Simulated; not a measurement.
Program: an electronic-structure code. Geometries: PBE0-D4/def2-TZVP. ΔE: electronic, gas phase. CCSD(T)/CBS is the MP2 limit (def2-TZVPP, def2-QZVPP) plus CCSD(T) − MP2 in def2-TZVPP, frozen cores. For Ge outer-core shells are correlated without core-valence functions, which leaves a few kJ/mol of doubt a bond. Scalar relativity is left out up to krypton. One conformer a species, not always the lowest.

`CC(C)NC(C)(C)C` + `[OH][Ge][Cl]` → `CC(C)[O][Ge][Cl]` + tert-butylamine  (substitution at a C–N bond)

```json
{"level": "MP2/def2-QZVPP", "ΔE (kJ/mol)": "5.2"}
{"level": "HF/CBS(def2)", "ΔE (kJ/mol)": "-10.4"}
```

Q: What does CCSD(T)/CBS give? (Best estimate.)

A: the program gave: +1.7 kJ/mol. The listed levels differ from it by 3.5, -12.1 kJ/mol.

Largest T1 diagnostic among the species: 0.014.

In def2-TZVPP, CCSD(T) changes the Hartree–Fock value by +12.4 kJ/mol (the triples alone add +0.3 kJ/mol) and MP2 changes it by +15.8 kJ/mol.

CCSD(T)/CBS has its own doubt, a few kJ/mol and more with outer-core shells, so smaller differences from it don't rank the levels.

Wall-clock times of runs on species here: PBE0-D4/def2-TZVP vibrational analysis (2 runs), 82 s to 5.1 min each. They ran on 2 to 4 threads (processor not recorded). Development build of the program.
